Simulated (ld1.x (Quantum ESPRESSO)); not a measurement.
**Building the PAW potential for zinc (PBE, scalar-relativistic).**

The input file (ld1.x (Quantum ESPRESSO) 7.5):

```
&input
   title='Zn', zed=30., rel=1, dft='PBE', iswitch=3,
   config='[Ar] 3d9 4s0 4p0',
   nld=3, rlderiv=1.65, eminld=-11.0, emaxld=5.0, deld=0.04
 /
 &inputp
   pseudotype=3, lpaw=.true., tm=.true., lloc=-1, rcloc=1.00,
   nlcc=.true., new_core_ps=.true., rcore=0.80,
   which_augfun='BESSEL', rmatch_augfun=0.85,
   file_pseudopw='Zn.UPF', file_wfcaegen='ae.wfc', file_wfcncgen='nc.wfc', file_beta='beta', file_chi='chi', file_wfcusgen='us.wfc'
 /
6
4S  1  0   0.00   0.00  1.10  1.50  0.0
4S  1  0   0.00  -0.20  1.10  1.50  0.0
3P  2  1   6.00   0.00  0.95  1.05  0.0
4P  3  1   0.00   0.00  0.95  1.05  0.0
3D  3  2   9.00   0.00  0.75  0.90  0.0
3D  3  2   0.00  -2.30  0.75  0.90  0.0
 &test
   configts(1)='3p6 3d9 4s0 4p0'
 /
```

Command:

```bash
ld1.x < Zn.in > Zn.out
```

Resulting log (shortened: banner, matrices, multipoles, cross overlaps and the repeated all-electron block are left out):

```
Program LD1 v.7.5
     --------------------------- All-electron run ----------------------------

     Zn
     scalar relativistic calculation

     atomic number is 30.00
     dft =PBE   lsd =0 sic =0 latt =0  beta=0.20 tr2=1.0E-14
     Exchange-correlation= PBE
                           (   1   4   3   4   0   0   0)
     mesh =1201 r(mesh) =  99.36527 a.u. xmin = -7.00 dx = 0.01250
     1 Ry =  13.60569312 eV, c = 137.03599908

     n l     nl                  e(Ry)          e(Ha)          e(eV)
     1 0     1S 1( 2.00)      -703.2577      -351.6288     -9568.3079
     2 0     2S 1( 2.00)       -88.2655       -44.1327     -1200.9130
     2 1     2P 1( 6.00)       -76.9237       -38.4619     -1046.6005
     3 0     3S 1( 2.00)       -12.5741        -6.2870      -171.0791
     3 1     3P 1( 6.00)        -9.1921        -4.5960      -125.0644
     3 2     3D 1( 9.00)        -3.7277        -1.8639       -50.7182
     4 0     4S 1( 0.00)        -2.6136        -1.3068       -35.5600
     4 1     4P 1( 0.00)        -1.9583        -0.9791       -26.6437

     final scf error:  6.4E-15 reached in  25 iterations

     Etot =   -3586.979404 Ry,   -1793.489702 Ha,  -48803.341013 eV

     Ekin =    3644.288860 Ry,    1822.144430 Ha,   49583.075878 eV
     Encl =   -8561.211689 Ry,   -4280.605845 Ha, -116481.219004 eV
     Eh   =    1470.717341 Ry,     735.358671 Ha,   20010.128819 eV
     Exc  =    -140.773916 Ry,     -70.386958 Ha,   -1915.326706 eV

     normalization and overlap integrals

     s(1S/1S) =  1.000000  <r> =   0.0503  <r2> =    0.0034  r(max) =   0.0329
     s(2S/2S) =  1.000000  <r> =   0.2262  <r2> =    0.0604  r(max) =   0.1894
     s(2P/2P) =  1.000000  <r> =   0.1983  <r2> =    0.0482  r(max) =   0.1513
     s(3S/3S) =  1.000000  <r> =   0.6776  <r2> =    0.5298  r(max) =   0.5908
     s(3P/3P) =  1.000000  <r> =   0.7064  <r2> =    0.5876  r(max) =   0.5908
     s(3D/3D) =  1.000000  <r> =   0.8202  <r2> =    0.8595  r(max) =   0.5620
     s(4S/4S) =  1.000000  <r> =   2.0092  <r2> =    4.5609  r(max) =   1.7750
     s(4P/4P) =  1.000000  <r> =   2.3297  <r2> =    6.1537  r(max) =   2.0366

     ------------------------ End of All-electron run ------------------------

     --------------------- Generating PAW atomic setup --------------------

      Generating local potential from pseudized AE potential:
      Matching radius rcloc =   1.0000

      Local pseudo, rcloc= 0.999 Estimated cut-off energy=    23.69 Ry

      Computing core charge for nlcc:

       r > 0.81 : true rho core
      Core charge pseudized with two Bessel functions
      Integrated core pseudo-charge :   2.85
      Wfc-us  4S rcutus= 1.490  Estimated cut-off energy=    54.03 Ry
      Wfc-us  4S rcutus= 1.490  Estimated cut-off energy=    21.41 Ry
      Wfc-us  3P rcutus= 1.050  Estimated cut-off energy=    75.24 Ry
      Wfc-us  4P rcutus= 1.050  Estimated cut-off energy=   137.11 Ry
      Wfc-us  3D rcutus= 0.904  Estimated cut-off energy=   140.23 Ry
      Wfc-us  3D rcutus= 0.904  Estimated cut-off energy=   147.32 Ry

     Required augmentation: BESSEL   radius:    0.850000
     Suggested rho cutoff for augmentation: 134.34 Ry

     Estimated PAW energy = -446.830086 Ryd

     ------------------- End of pseudopotential generation -------------------

     Computing logarithmic derivative in   1.65711

       Warning: n=1, l=0 expected 0 nodes, found 1
       Setting wfc to zero for this iteration
       (This warning will only be printed once per wavefunction)

       Zero norm: self consistency problem; state:  3 (l=  0, j=0.0)
     Computing logarithmic derivative in   1.65711
     Computing the partial wave expansion
     R is outside the sphere for l=    0 j= 0.00
     R is outside the sphere for l=    0 j= 0.00
     R is outside the sphere for l=    1 j= 0.00
     R is outside the sphere for l=    1 j= 0.00
     R is outside the sphere for l=    2 j= 0.00
     R is outside the sphere for l=    2 j= 0.00

     ---------------------- Testing the pseudopotential ----------------------

     Zn
     scalar relativistic calculation

     atomic number is 30.00   valence charge is 18.00
     dft = SLA  PW   PBX  PBC   lsd =0 sic =0 latt =0  beta=0.20 tr2=1.0E-14
     mesh =1201 r(mesh) =  99.36527 xmin = -7.00 dx = 0.01250

     n l     nl             e AE (Ry)        e PS (Ry)    De AE-PS (Ry)
     2 1     3P   1( 6.00)       -9.19206       -9.19209        0.00003
     3 2     3D   1( 9.00)       -3.72772       -3.72776        0.00004
     1 0     4S   1( 0.00)       -2.61361       -2.61361        0.00000
     3 1     4P   1( 0.00)       -1.95828       -1.95825       -0.00003

     eps = 6.0E-16  iter =  4

     Etot =   -3586.979404 Ry,   -1793.489702 Ha,  -48803.341013 eV
     Etotps =  -446.830275 Ry,    -223.415138 Ha,   -6079.435604 eV

     Ekin =     421.127220 Ry,     210.563610 Ha,    5729.727723 eV
     Encl =    -993.903149 Ry,    -496.951574 Ha,  -13522.741239 eV
     Ehrt =     266.719511 Ry,     133.359756 Ha,    3628.903822 eV
     Ecxc =    -140.773858 Ry,     -70.386929 Ha,   -1915.325910 eV
     (Ecc =      -4.891160 Ry,      -2.445580 Ha,     -66.547616 eV)

     ---------------------- End of pseudopotential test ----------------------
```

The ghost test of this file was not conclusive. Its overlap operator is not positive definite in a basis up to 400 Ry (lowest eigenvalue s -0.13), so the file is unfit for use: the generalised eigenproblem breaks down once the basis is large enough, and its test numbers describe a broken file.

Generation and configuration tests took about 2.6 s on one core of a shared server CPU.

Transferability test of the new file with ld1.x, input:

```
&input
   title='Zn', zed=30., rel=1, dft='PBE', iswitch=2,
   config='[Ar] 3d9 4s0 4p0'
 /
 &test
   file_pseudo='Zn.UPF', nconf=8,
   configts(1)='3p6 3d9 4s0 4p0',
   configts(2)='3p6 3d10 4s2 4p0',
   configts(3)='3p6 3d10 4s1 4p0',
   configts(4)='3p6 3d10 4s0 4p0',
   configts(5)='3p5 3d10 4s2 4p0',
   configts(6)='3p6 3d10 4s1 4p1',
   configts(7)='3p6 3d9 4s2 4p1',
   configts(8)='3p6 3d10 4s1.5 4p0'
 /
```

```bash
ld1.x < Zn.test.in > Zn.test.out
```

Pseudopotential blocks of its output, shortened (energy terms left out; the distinct warnings before each block abridged to one line each):

```
     Warning: n=1, l=0 expected 0 nodes, found 1
     ---------------------- Testing the pseudopotential ----------------------

     n l     nl             e AE (Ry)        e PS (Ry)    De AE-PS (Ry)
     2 1     3P   1( 6.00)       -9.19206       -9.19209        0.00003
     3 2     3D   1( 9.00)       -3.72772       -3.72776        0.00004
     1 0     4S   1( 0.00)       -2.61361       -2.61361        0.00000
     3 1     4P   1( 0.00)       -1.95828       -1.95825       -0.00003

     eps = 6.0E-16  iter =  4

     Etot =   -3586.979404 Ry,   -1793.489702 Ha,  -48803.341013 eV
     Etotps =  -446.830275 Ry,    -223.415138 Ha,   -6079.435604 eV

     ---------------------- End of pseudopotential test ----------------------

          BEWARE! Errors in PS-KS equations
     Warning: n=3, l=2 expected 0 nodes, found 1
     ---------------------- Testing the pseudopotential ----------------------

     n l     nl             e AE (Ry)        e PS (Ry)    De AE-PS (Ry)
     2 1     3P   1( 6.00)       -6.12995       -7.66318        1.53323  !
     3 2     3D   1(10.00)       -0.74529       -2.26520        1.51991  !
     1 0     4S   1( 2.00)       -0.43941       -0.43941        0.00000
     3 1     4P   1( 0.00)       -0.08200       -0.10660        0.02460  !

     eps = 1.2E-15  iter = 42

     Etot =   -3592.040867 Ry,   -1796.020433 Ha,  -48872.205716 eV
     Etotps =  -450.686768 Ry,    -225.343384 Ha,   -6131.905863 eV
     dEtot_ae =      -5.061462 Ry
     dEtot_ps =      -3.856493 Ry,   Delta E=      -1.204969 Ry

     ---------------------- End of pseudopotential test ----------------------

          BEWARE! Errors in PS-KS equations
     ---------------------- Testing the pseudopotential ----------------------

     n l     nl             e AE (Ry)        e PS (Ry)    De AE-PS (Ry)
     2 1     3P   1( 6.00)       -6.84159       -7.66318        0.82159  !
     3 2     3D   1(10.00)       -1.45234       -2.26520        0.81286  !
     1 0     4S   1( 1.00)       -1.02881       -1.02881        0.00000
     3 1     4P   1( 0.00)       -0.57164       -0.74313        0.17149  !

     eps = 7.8E-17  iter = 24

     Etot =   -3591.314101 Ry,   -1795.657050 Ha,  -48862.317563 eV
     Etotps =  -450.836763 Ry,    -225.418381 Ha,   -6133.946644 eV
     dEtot_ae =      -4.334696 Ry
     dEtot_ps =      -4.006488 Ry,   Delta E=      -0.328209 Ry

     ---------------------- End of pseudopotential test ----------------------

          ---------------------- Testing the pseudopotential ----------------------

     n l     nl             e AE (Ry)        e PS (Ry)    De AE-PS (Ry)
     2 1     3P   1( 6.00)       -7.66650       -7.66318       -0.00332
     3 2     3D   1(10.00)       -2.26787       -2.26520       -0.00267
     1 0     4S   1( 0.00)       -1.69262       -1.69262        0.00000
     3 1     4P   1( 0.00)       -1.15083       -1.15108        0.00026

     eps = 5.2E-15  iter =  9

     Etot =   -3589.958585 Ry,   -1794.979293 Ha,  -48843.874834 eV
     Etotps =  -449.807955 Ry,    -224.903978 Ha,   -6119.949000 eV
     dEtot_ae =      -2.979181 Ry
     dEtot_ps =      -2.977680 Ry,   Delta E=      -0.001501 Ry

     ---------------------- End of pseudopotential test ----------------------

          BEWARE! Errors in PS-KS equations
     ---------------------- Testing the pseudopotential ----------------------

     n l     nl             e AE (Ry)        e PS (Ry)    De AE-PS (Ry)
     2 1     3P   1( 5.00)       -7.45107       -9.27231        1.82124  !
     3 2     3D   1(10.00)       -1.99155       -3.79104        1.79949  !
     1 0     4S   1( 2.00)       -1.17481       -1.17481        0.00000
     3 1     4P   1( 0.00)       -0.66241       -0.85743        0.19501  !

     eps = 5.4E-15  iter = 22

     Etot =   -3585.276624 Ry,   -1792.638312 Ha,  -48780.173503 eV
     Etotps =  -443.707016 Ry,    -221.853508 Ha,   -6036.941502 eV
     dEtot_ae =       1.702781 Ry
     dEtot_ps =       3.123259 Ry,   Delta E=      -1.420478 Ry

     ---------------------- End of pseudopotential test ----------------------

          BEWARE! Errors in PS-KS equations
     ---------------------- Testing the pseudopotential ----------------------

     n l     nl             e AE (Ry)        e PS (Ry)    De AE-PS (Ry)
     2 1     3P   1( 6.00)       -6.29548       -7.31876        1.02328  !
     3 2     3D   1(10.00)       -0.90727       -1.92209        1.01483  !
     1 0     4S   1( 1.00)       -0.54398       -0.54398        0.00000
     3 1     4P   1( 1.00)       -0.15440       -0.32560        0.17120  !

     eps = 9.0E-15  iter = 31

     Etot =   -3591.667036 Ry,   -1795.833518 Ha,  -48867.119490 eV
     Etotps =  -450.772175 Ry,    -225.386088 Ha,   -6133.067886 eV
     dEtot_ae =      -4.687632 Ry
     dEtot_ps =      -3.941900 Ry,   Delta E=      -0.745732 Ry

     ---------------------- End of pseudopotential test ----------------------

          BEWARE! Errors in PS-KS equations
     Warning: n=2, l=1 expected 0 nodes, found 1
     ---------------------- Testing the pseudopotential ----------------------

     n l     nl             e AE (Ry)        e PS (Ry)    De AE-PS (Ry)
     2 1     3P   1( 6.00)       -6.77861       -8.74881        1.97019  !
     3 2     3D   1( 9.00)       -1.33743       -3.28675        1.94932  !
     1 0     4S   1( 2.00)       -0.63629       -0.63629        0.00000
     3 1     4P   1( 1.00)       -0.19071       -0.68992        0.49921  !

     eps = 8.0E-15  iter = 38

     Etot =   -3591.140966 Ry,   -1795.570483 Ha,  -48859.961944 eV
     Etotps =  -448.916486 Ry,    -224.458243 Ha,   -6107.819942 eV
     dEtot_ae =      -4.161562 Ry
     dEtot_ps =      -2.086210 Ry,   Delta E=      -2.075351 Ry

     ---------------------- End of pseudopotential test ----------------------

          BEWARE! Errors in PS-KS equations
     ---------------------- Testing the pseudopotential ----------------------

     n l     nl             e AE (Ry)        e PS (Ry)    De AE-PS (Ry)
     2 1     3P   1( 6.00)       -6.46974       -7.66318        1.19344  !
     3 2     3D   1(10.00)       -1.08333       -2.26520        1.18186  !
     1 0     4S   1( 1.50)       -0.72323       -0.72323        0.00000
     3 1     4P   1( 0.00)       -0.31180       -0.40534        0.09354  !

     eps = 2.0E-15  iter = 22

     Etot =   -3591.751244 Ry,   -1795.875622 Ha,  -48868.265197 eV
     Etotps =  -450.892804 Ry,    -225.446402 Ha,   -6134.709129 eV
     dEtot_ae =      -4.771840 Ry
     dEtot_ps =      -4.062529 Ry,   Delta E=      -0.709310 Ry

     ---------------------- End of pseudopotential test ----------------------
```
